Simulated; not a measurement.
Input:

Input:
```yaml
crystal:
  periodic: [false, false, false]
  atoms:
    - {symbol: Ga, position_ang: [0.00000000, 0.00000000, 0.00000000]}
    - {symbol: H, position_ang: [0.00000000, 0.00000000, 1.52926202]}
    - {symbol: H, position_ang: [-0.00000000, -0.00000000, -1.52926202]}
basis:
  gaussian:
    orbitals: cc-pVDZ
total_charge: 1
magnetization: {spin_polarized: false}
correlation: {method: ccsdt, electrons: outside_noble_gas}
```

**Question.** What final total energy does it print?

**Answer.** -1924.15292 Eh (CCSDT/cc-pVDZ). The basis has 37 functions.
